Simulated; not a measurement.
Program: an electronic-structure code. Geometries: PBE0-D4/def2-TZVP. ΔE: electronic, gas phase. CBS: MP2 limit from def2 TZ/QZ plus the TZ coupled-cluster correction, frozen cores. This one scheme is used for every species. DFT in def2-TZVPP. One conformer a species, not always the lowest.

`BC(C)[SiH2]S` + `[AlH2][SH]` → `B[S][AlH2]` + `CC[SiH2]S`  (ligand exchange at a B–C bond)

`BC(C)[SiH2]S`:

```xyz
14

B     0.006   -0.273   -1.670
C     0.546   -0.156   -0.244
C     0.858   -1.424    0.547
Si   -1.000    0.735    0.453
S    -0.808    2.859    0.488
H    -0.014    0.684   -2.391
H    -0.493   -1.297   -2.047
H     1.317    0.615   -0.136
H     0.052   -2.155    0.453
H     1.766   -1.898    0.165
H     1.009   -1.231    1.612
H    -1.253    0.179    1.807
H    -2.206    0.502   -0.389
H     0.220    2.860    1.353
```

`[AlH2][SH]`:

```xyz
5

Al   -0.610    0.228    0.029
S     0.951   -1.294   -0.027
H    -2.098   -0.290    0.123
H    -0.192    1.752   -0.025
H     1.947   -0.395   -0.101
```

`B[S][AlH2]`:

```xyz
7

B    -0.200    0.673   -1.375
S     0.229    1.311    0.237
Al    0.216   -0.571    1.386
H    -0.396   -0.491   -1.554
H    -0.283    1.460   -2.268
H    -0.124   -1.924    0.649
H     0.559   -0.457    2.925
```

`CC[SiH2]S`:

Cartesian coordinates in Å:
```
C 0.377 0.465 -1.626
C 0.531 0.464 -0.107
Si -0.547 -0.816 0.730
S -0.300 -0.857 2.858
H 0.658 -0.499 -2.056
H -0.655 0.667 -1.924
H 1.007 1.227 -2.091
H 1.569 0.273 0.181
H 0.277 1.447 0.306
H -1.973 -0.571 0.379
H -0.175 -2.189 0.300
H -0.769 0.388 3.048
```

CCSD(T)/CBS gives -67.0 kJ/mol.

Problem. Another level gave -65.8 kJ/mol. Which?
A. LDA (SPW92)/def2-TZVPP
B. revPBE/def2-TZVPP
C. HF/def2-TZVPP
D. r2SCAN0-D4/def2-TZVPP

Solution. D. r2SCAN0-D4 -65.8, revPBE -70.0, HF/def2-TZVPP -77.6, LDA (SPW92) -56.7 kJ/mol.

Largest T1 diagnostic among the species: 0.014.

At CCSD(T), def2-SVP lies −4.7 kJ/mol from the extrapolated value and def2-TZVPP +0.1 kJ/mol. Leaving LDA and LC-ωPBE aside and taking each functional with its dispersion term where it has one, the values, not all of them listed here, spread over 7.8 kJ/mol, from B2PLYP to ωB97M-V. LDA lies +9.8 kJ/mol from PBE without D4.

CCSD(T)/CBS has its own doubt, a few kJ/mol and more with outer-core shells, so smaller differences from it don't rank the levels.

Wall times of runs on species here (5 to 14 atoms): CCSD(T)/def2-SVP single point (4 runs), 0.5 to 3.2 s each; PBE0-D4/def2-TZVPP single point (4 runs), 1.6 to 3 s each; r2SCAN0-D4/def2-TZVPP single point (4 runs), 3.4 to 4.4 s each; wB97M-V/def2-TZVPP single point (4 runs), 7 to 11 s each; PBE0-D4/def2-TZVP relaxation (4 runs), 9 to 38 s each; PBE0-D4/def2-TZVP vibrational analysis (4 runs), 32 s to 2.7 min each. They ran on 2 to 4 threads of Arm Neoverse V1 or Intel Xeon Platinum 8259CL (where recorded). Some hosts were shared with other jobs. The program was a development build.
